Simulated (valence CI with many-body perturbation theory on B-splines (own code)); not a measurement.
## Which ion has this spectrum?

A relativistic CI+MBPT calculation for an atom or ion with 73 electrons gives these levels (cm⁻¹):

```
   J  Parity       E     g
 5/2    even       0  1.23
 5/2    even  379104  1.32
 7/2    even  410928  1.18
 3/2    even  415698  1.12
11/2    even  419224  1.09
 9/2    even  432165  1.13
 5/2    even  442349  1.12
 7/2    even  453454  1.06
 1/2    even  455054  1.70
 3/2    even  505715  0.81
 5/2    even  786150  1.35
 7/2    even  812609  1.21
11/2    even  817891  1.10
 9/2    even  821307  1.15
```

The energies are calculated, and their last digits are not significant.

(1) Which is it?
A. Fl41+
B. Ts44+
C. Og45+
D. Lv43+

Results:

(1) B. Ts44+, ground level (5d3/2^4 5d5/2) J=5/2.

Run time: the run behind this took 7.3 min (wall time) on one thread of Intel Xeon at 2.3 GHz. The host was shared with other jobs, which can slow a run.
